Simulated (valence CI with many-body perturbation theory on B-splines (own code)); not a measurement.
## Mc⁴³⁺: E2, M1 decay

Calculated by valence CI with perturbative core correlation (CI+MBPT): four valence electrons over a frozen Dirac-Fock core [Xe] 4f14, a basis of 9 s, 9 p, 10 d, 8 f, 5 g, 3 h, 1 i functions for each j, with the one-electron correlation potential Σ1 (screened to all orders), the two-electron term Σ2, the three-electron term Σ3, Breit, model QED; selected single and double excitations, second order for the rest (own B-spline code, finite nucleus).

No measured spectrum was set against this ion. As an estimate, large intervals hold to a few tenths of a per cent, small ones and those within an open d or f shell to about a per cent. The list stops below the first excitations out of the core. Only levels of the ground parity were solved; by the run's estimate the other parity begins above the list, which can be wrong where configurations are misplaced. The start configuration was taken from a lighter ion of the sequence.

Lines 1 to 50 of 53 in falling wavelength, among levels below 1131100 cm⁻¹, chosen from the decays that carry over 1 % of a level's rate. Wavelengths and rates use the calculated energies. Electric multipoles are in the length gauge, E1 and E2 with the static RPA response of the core. Weak lines are less certain than strong ones. Lines between different terms over intervals too small for the method are left out, as are lines whose strength nearly cancels. The highest levels of a list are the least certain. Branching is blank where the lifetime is uncertain.

Levels are named by their leading jj configuration (3d3/2^4 stands for four electrons in 3d with j = 3/2), which in mixed levels can hold well under half, so a name can repeat and another be missing. Letters in brackets count levels of one name in rising energy.

```tsv
λ vac (nm)	Upper	Lower	Type	A (s⁻¹)	Branch %
1272	(5d3/2^3 5d5/2) J=3	(5d3/2^3 5d5/2) J=2	M1	4.26e+00	
614.1	(5d3/2^3 5d5/2) J=3	(5d3/2^3 5d5/2) J=4	M1	2.85e+01	
225.4	(5d3/2^3 5d5/2) J=2	(5d3/2^3 5d5/2) J=1	M1	8.79e+02	15.1
205.6	(5d3/2^2 5d5/2^2) J=2 [d]	(5d3/2^2 5d5/2^2) J=2 [c]	M1	8.32e+02	1.4
81.74	(5d3/2^2 5d5/2^2) J=2 [d]	(5d3/2^2 5d5/2^2) J=3 [a]	M1	9.77e+02	1.7
69.02	(5d3/2^2 5d5/2^2) J=0 [b]	(5d3/2^2 5d5/2^2) J=1	M1	1.16e+04	5.1
34.42	(5d3/2 5d5/2^3) J=4	(5d3/2^2 5d5/2^2) J=4 [c]	M1	3.08e+04	1.5
34.22	(5d3/2 5d5/2^3) J=3	(5d3/2^2 5d5/2^2) J=4 [c]	M1	3.95e+04	1.8
32.74	(5d3/2 5d5/2^3) J=3	(5d3/2^2 5d5/2^2) J=2 [c]	M1	3.51e+04	1.6
30.66	(5d3/2^2 5d5/2^2) J=2 [a]	(5d3/2^3 5d5/2) J=3	M1	3.44e+04	2.0
29.94	(5d3/2^2 5d5/2^2) J=2 [a]	(5d3/2^3 5d5/2) J=2	M1	2.66e+05	15.7
29.51	(5d3/2^2 5d5/2^2) J=4 [a]	(5d3/2^3 5d5/2) J=3	M1	1.06e+05	10.2
29.47	(5d3/2 5d5/2^3) J=3	(5d3/2^2 5d5/2^2) J=2 [b]	M1	4.36e+04	2.0
29.25	(5d3/2^2 5d5/2^2) J=3 [a]	(5d3/2^3 5d5/2) J=3	M1	6.02e+05	58.1
29.24	(5d3/2 5d5/2^3) J=3	(5d3/2^2 5d5/2^2) J=4 [b]	M1	8.64e+04	3.9
28.91	(5d3/2 5d5/2^3) J=4	(5d3/2^2 5d5/2^2) J=3 [b]	M1	3.11e+04	1.6
28.59	(5d3/2^2 5d5/2^2) J=3 [a]	(5d3/2^3 5d5/2) J=2	M1	4.24e+05	40.9
28.16	(5d3/2^2 5d5/2^2) J=4 [a]	(5d3/2^3 5d5/2) J=4	M1	9.30e+05	89.6
28.13	(5d3/2^3 5d5/2) J=1	(5d3/2^4) J=0	M1	1.03e+06	100.0
27.40	(5d3/2 5d5/2^3) J=4	(5d3/2^2 5d5/2^2) J=5	M1	8.53e+04	4.3
26.98	(5d3/2^2 5d5/2^2) J=5	(5d3/2^3 5d5/2) J=4	M1	4.97e+05	99.7
26.78	(5d3/2^2 5d5/2^2) J=3 [b]	(5d3/2^3 5d5/2) J=3	M1	1.50e+05	23.7
26.71	(5d3/2^2 5d5/2^2) J=1	(5d3/2^3 5d5/2) J=2	M1	9.06e+05	99.1
26.50	(5d3/2 5d5/2^3) J=4	(5d3/2^2 5d5/2^2) J=3 [a]	M1	4.59e+05	22.9
26.43	(5d3/2^2 5d5/2^2) J=2 [a]	(5d3/2^3 5d5/2) J=1	M1	1.39e+06	82.1
26.38	(5d3/2^2 5d5/2^2) J=4 [b]	(5d3/2^3 5d5/2) J=3	M1	1.97e+05	95.9
26.38	(5d3/2 5d5/2^3) J=3	(5d3/2^2 5d5/2^2) J=3 [a]	M1	7.38e+05	33.2
26.29	(5d3/2 5d5/2^3) J=4	(5d3/2^2 5d5/2^2) J=4 [a]	M1	1.39e+06	69.3
26.28	(5d3/2^2 5d5/2^2) J=0 [a]	(5d3/2^3 5d5/2) J=1	M1	2.20e+06	100.0
26.23	(5d3/2^2 5d5/2^2) J=3 [b]	(5d3/2^3 5d5/2) J=2	M1	1.57e+04	2.5
26.22	(5d3/2^2 5d5/2^2) J=6	(5d3/2^3 5d5/2) J=4	E2	1.19e+03	
26.20	(5d3/2^2 5d5/2^2) J=2 [b]	(5d3/2^3 5d5/2) J=3	M1	6.85e+03	2.2
25.84	(5d3/2^2 5d5/2^2) J=4 [b]	(5d3/2^3 5d5/2) J=2	E2	2.73e+03	1.3
25.67	(5d3/2^2 5d5/2^2) J=2 [b]	(5d3/2^3 5d5/2) J=2	M1	2.71e+05	85.5
25.67	(5d3/2^2 5d5/2^2) J=2 [b]	(5d3/2^3 5d5/2) J=2	E2	3.98e+03	1.3
25.66	(5d3/2^2 5d5/2^2) J=3 [b]	(5d3/2^3 5d5/2) J=4	M1	4.64e+05	73.1
25.32	(5d3/2 5d5/2^3) J=3	(5d3/2^2 5d5/2^2) J=2 [a]	M1	1.26e+06	56.6
25.29	(5d3/2^2 5d5/2^2) J=4 [b]	(5d3/2^3 5d5/2) J=4	M1	3.36e+03	1.6
25.13	(5d3/2^2 5d5/2^2) J=2 [b]	(5d3/2^3 5d5/2) J=4	E2	3.45e+03	1.1
25.01	(5d3/2^3 5d5/2) J=2	(5d3/2^4) J=0	E2	4.95e+03	84.9
24.06	(5d3/2^2 5d5/2^2) J=2 [c]	(5d3/2^3 5d5/2) J=3	M1	7.42e+05	73.4
23.62	(5d3/2^2 5d5/2^2) J=2 [c]	(5d3/2^3 5d5/2) J=2	M1	2.55e+05	25.3
23.32	(5d3/2^2 5d5/2^2) J=4 [c]	(5d3/2^3 5d5/2) J=3	M1	2.69e+05	96.7
23.05	(5d3/2^2 5d5/2^2) J=2 [b]	(5d3/2^3 5d5/2) J=1	M1	2.78e+04	8.8
22.47	(5d3/2^2 5d5/2^2) J=4 [c]	(5d3/2^3 5d5/2) J=4	E2	2.90e+03	1.0
21.54	(5d3/2^2 5d5/2^2) J=2 [d]	(5d3/2^3 5d5/2) J=3	M1	1.37e+04	23.5
21.54	(5d3/2^2 5d5/2^2) J=2 [d]	(5d3/2^3 5d5/2) J=3	E2	7.23e+03	12.4
21.18	(5d3/2^2 5d5/2^2) J=2 [d]	(5d3/2^3 5d5/2) J=2	M1	2.68e+04	46.0
21.18	(5d3/2^2 5d5/2^2) J=2 [d]	(5d3/2^3 5d5/2) J=2	E2	2.47e+03	4.2
19.36	(5d3/2^2 5d5/2^2) J=2 [d]	(5d3/2^3 5d5/2) J=1	M1	1.94e+03	3.3
```

Timing: the calculation behind this needed 2.4 min (wall time) on one thread of Arm Neoverse V1. The host was shared with other jobs.
